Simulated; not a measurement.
Reactions of C2H7AlO (`C[CH2][AlH][OH]`).

Gas-phase electronic energies from the program, PBE0-D4/def2-TZVP geometries. CBS: MP2 limit from def2 TZ/QZ plus the TZ coupled-cluster correction, frozen cores. This one scheme is used for every species. Functionals use def2-TZVPP. Elements past krypton have def2 core potentials. For I, Se, Y outer-core shells are correlated without core-valence functions, which leaves a few kJ/mol of doubt a bond. Scalar relativity is left out up to krypton. One conformer a species, not always the lowest.

| reaction | r2SCAN-D4 (eV) | PBE-D4 (eV) | PBE0-D4 (eV) |
| --- | --- | --- | --- |
| `C[CH2][AlH][OH]` + `O[SiH3]` → `C[CH2][AlH][O][SiH3]` + H₂O | -0.25 | -0.23 | -0.27 |
| `C[CH2][AlH][OH]` + `CCS(C)(=O)=O` → `C[CH2][AlH][CH2]C` + `CS(=O)(=O)O` | 1.57 | 1.50 | 1.51 |
| `C[CH2][AlH][OH]` → `CO[CH2][AlH2]` | 2.94 | 2.80 | 2.85 |
| `C[CH2][AlH][OH]` + `N=[C]([AlH2])[SiH3]` → `C[CH2][AlH][AlH2]` + `N=C(O)[SiH3]` | 1.26 | 1.10 | 1.12 |
| `C[CH2][AlH][OH]` + `OCF` → `[OH][AlH][O]CF` + `CC` | -1.67 | -1.53 | -1.57 |
| `C[CH2][AlH][OH]` + `BN(B)C` → `[BH2][AlH][OH]` + `BN(C)CC` | 1.86 | 1.77 | 1.79 |
| `C[CH2][AlH][OH]` + CH₃SH → `C[S][AlH][OH]` + `CC` | -1.33 | -1.28 | -1.31 |
| `C[CH2][AlH][OH]` + H₂Se → `C[CH2][AlH][SeH]` + H₂O | 0.10 | 0.03 | 0.00 |
| `C[CH2][AlH][OH]` + `[OH][Y]([OH])[OH]` → `C[O][Y]([OH])[OH]` + `[CH3][AlH][OH]` | 0.30 | 0.30 | 0.33 |
| `C[CH2][AlH][OH]` + HI → `C[CH2][AlH][I]` + H₂O | -0.23 | -0.27 | -0.33 |

Task: Give the CCSD(T)/CBS values in the same order. (Estimate.)

Result: the program gave: -0.29, 1.64, 2.98, 1.43, -1.64, 1.82, -1.30, 0.05, 0.37, -0.30 eV.

Largest T1 diagnostic: 0.015, for `CS(=O)(=O)O`.

Wall times of runs on species here (2 to 16 atoms): PBE-D4/def2-TZVPP single point (26 runs), 0.25 to 12 s each on 2 to 4 threads, plus one NVIDIA H100 GPU for one of the runs; PBE0-D4/def2-TZVP vibrational analysis (24 runs), 0.8 s to 17 min each on 2 to 4 threads. They ran on various AMD EPYC, Arm Neoverse and Intel Xeon processors (where recorded). Some hosts and some GPUs were shared, and the program was a development build.
